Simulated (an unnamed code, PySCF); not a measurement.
Reaction (SMILES): CC1=C[CH-]1 → CC1=[C-]C1
Structures are relaxed separately at B3LYP-D3(BJ)/def2-TZVP in the unnamed code. Unstable Hartree-Fock reference: CC1=C[CH-]1.

Property: isomerisation energy (0 K, with B3LYP-D3(BJ) harmonic zero-point energies from PySCF), in kcal/mol. Valence correlation only, unless marked. No spin-orbit coupling. Non-relativistic. Anions need diffuse functions: aug- sets have them; def2-D sets add few; the other sets have none. CBS(X,Y): correlation extrapolated as X^-3; Hartree-Fock from the larger set. The bracket is a focal-point correction in the basis named.

RI-MP2/CBS(aug-cc-pVTZ,aug-cc-pVQZ)+[CCSD(T)-MP2]/aug-cc-pVTZ (unnamed code) gives -31.8 kcal/mol.

### Question
Another calculation gave -32.6 kcal/mol. Which level was it?
A. SVWN5/def2-TZVPD (unnamed code)
B. TPSSh/def2-TZVPD (PySCF)
C. LC-wPBE/def2-TZVPD (unnamed code)
D. HF/def2-TZVPD (PySCF)

### Answer
B, TPSSh/def2-TZVPD (PySCF). The others give -35.4 (LC-wPBE), -29.9 (SVWN5), -38.3 (HF) kcal/mol.
